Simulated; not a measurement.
Results of a calculation; reference values are marked as such.
Po81+, 3 electrons, occupied as [He] 2s1. Level of theory: scalar-relativistic Kohn-Sham, BLYP, spin-polarised, spherical densities, finite nucleus; open shells are filled with parallel spins first (spin-orbit coupling, left out, can overturn this in heavy ions); Fermi nuclear charge, rms radius 5.5628 fm (a radial shooting solver on a logarithmic mesh with Libxc functionals).

Unscreened Slater integrals over Kohn-Sham orbitals (cm^-1). They are taken over the spin-up orbitals.

integral,value
"F0(2s,2s)",3168900
"F0(2s,1s)",4509700
"G0(2s,1s)",490110
"F0(1s,1s)",1.3547e+07

Run time: the calculation behind this took 0.05 s on one thread (processor not recorded).
